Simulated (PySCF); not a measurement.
Someone meant to run B3LYP/3-21G in PySCF on H₂O₄P, charge -1, singlet, at a GFN2-xTB geometry (a state made from the parent by changing its charge).

The PySCF input:
```python
from pyscf import gto, scf, dft

mol = gto.M(
    atom='''
O    -0.732586   -0.863303   -1.096222
P    -0.171924   -0.044746    0.008456
O    -0.955679    0.423908    1.179262
O     0.572162    1.300362   -0.647778
O     1.189191   -0.841944    0.561144
H     0.586561    1.868264    0.117498
H     1.407585   -1.349258   -0.215582
''',
    basis='3-21g',
    charge=-1,
    spin=0,
    verbose=4,
)

mf = dft.RKS(mol)
mf.xc = 'b3lpy'
mf.kernel()
```

Output, abridged:

```
[INPUT]  2 P     -0.171924000000  -0.044746000000   0.008456000000 AA   -0.324889274240  -0.084557685170   0.015979524109 Bohr   0.0
[INPUT]  3 O     -0.955679000000   0.423908000000   1.179262000000 AA   -1.805971572998   0.801070022012   2.228482209107 Bohr   0.0
[INPUT]  4 O      0.572162000000   1.300362000000  -0.647778000000 AA    1.081229478883   2.457328042792  -1.224123009519 Bohr   0.0
[INPUT]  5 O      1.189191000000  -0.841944000000   0.561144000000 AA    2.247245299798  -1.591043572221   1.060408476443 Bohr   0.0
[INPUT]  6 H      0.586561000000   1.868264000000   0.117498000000 AA    1.108439645351   3.530507288384   0.222039040184 Bohr   0.0
[INPUT]  7 H      1.407585000000  -1.349258000000  -0.215582000000 AA    2.659950147046  -2.549728091378  -0.407390937386 Bohr   0.0

nuclear repulsion = 266.795779021382
number of shells = 31
number of NR pGTOs = 93
number of NR cGTOs = 53
basis = 3-21g
ecp = {}

******** <class 'pyscf.dft.rks.RKS'> ********
method = RKS
initial guess = minao
damping factor = 0
level_shift factor = 0
DIIS = <class 'pyscf.scf.diis.CDIIS'>
diis_start_cycle = 1
diis_space = 8
diis_damp = 0
SCF conv_tol = 1e-09
SCF conv_tol_grad = None
SCF max_cycles = 50
direct_scf = True
direct_scf_tol = 1e-13
XC library pyscf.dft.libxc version 7.1.2
    S. Lehtola, C. Steigemann, M. J. T. Oliveira, and M. A. L. Marques,  SoftwareX 7, 1–5 (2018)
XC functionals = b3lpy
Traceback (most recent call last):
  File "input.py", line 21, in <module>
  File "<string>", line 2, in kernel
  File "site-packages/pyscf/scf/hf.py", line 2089, in scf
  File "site-packages/pyscf/dft/rks.py", line 556, in dump_flags
  File "site-packages/pyscf/dft/rks.py", line 367, in dump_flags
  File "site-packages/pyscf/dft/libxc.py", line 301, in xc_reference
  File "site-packages/pyscf/dft/libxc.py", line 1435, in _get_xc
  File "site-packages/pyscf/dft/libxc.py", line 1426, in _get_system_xc
  File "site-packages/pyscf/dft/libxc.py", line 1279, in __init__
  File "site-packages/pyscf/dft/libxc.py", line 686, in parse_xc
  File "site-packages/pyscf/dft/libxc.py", line 637, in parse_token
KeyError: "LibXCFunctional: name 'B3LPY' not found."
```

What went wrong, and how is it mended?

The functional is misspelt as b3lpy. The program stops before any SCF cycle: `KeyError: "LibXCFunctional: name 'B3LPY' not found."`. Mend: type b3lyp.
```diff
 mf = dft.RKS(mol)
-mf.xc = 'b3lpy'
+mf.xc = 'b3lyp'
 mf.kernel()
```
The mended run converges to -640.05925 Eh.
